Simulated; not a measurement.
Trial structure: Sn2H2, start arrangement: cis-bent.

```xyz
4

Sn    -0.7395     0.0000    -1.3900
Sn    -0.7395     0.0000     1.3900
H      0.7395     0.0000    -2.2400
H      0.7395     0.0000     2.2400
```
Charge 0, spin multiplicity 1.

Q: Describe the outcome of relaxing it with PBE-D3(BJ)/def2-TZVP with def2 ECPs, restricted.

A: After 7 energy evaluations the energy has fallen by 59.0 kJ/mol and the network of the start is kept, and the end is a cis-bent chain H–Sn–Sn–H. The end point (C2v): first-order saddle, 404i cm⁻¹. The lowest imaginary mode moves mainly H4, H3. The symmetry of the start probably held the run here.
Displaced along the imaginary mode, the structure relaxes by a further 132.0 kJ/mol and now the atoms rearrange to a network that is three-dimensional, 5 bonds (2 H with 2 neighbours, 2 Sn with 3 neighbours). Newly counted as bonds: Sn1–H4 (3.66 → 1.98 Å), Sn2–H3 (3.66 → 1.98 Å). The end point (C2v): minimum.

Final geometry:
Distances (Å): Sn1–Sn2 2.776, Sn1–H3 1.979, Sn1–H4 1.979, Sn2–H3 1.979, Sn2–H4 1.979; angles (°): Sn2–Sn1–H3 45.5, Sn2–Sn1–H4 45.5, H3–Sn1–H4 70.7, Sn1–Sn2–H3 45.5, Sn1–Sn2–H4 45.5, H3–Sn2–H4 70.7, Sn1–H3–Sn2 89.1, Sn1–H4–Sn2 89.1.

Spin–orbit coupling is left out, which matters for heavy atoms. Bonds are judged by distance (1.2 times the sum of covalent radii, 1.32 for bridging hydrogen, 1.5 where pieces are held stiffly; atoms across a flat four-ring of two O, N, S or halogen bridges, and doubly bridged s-block atoms, are not joined).
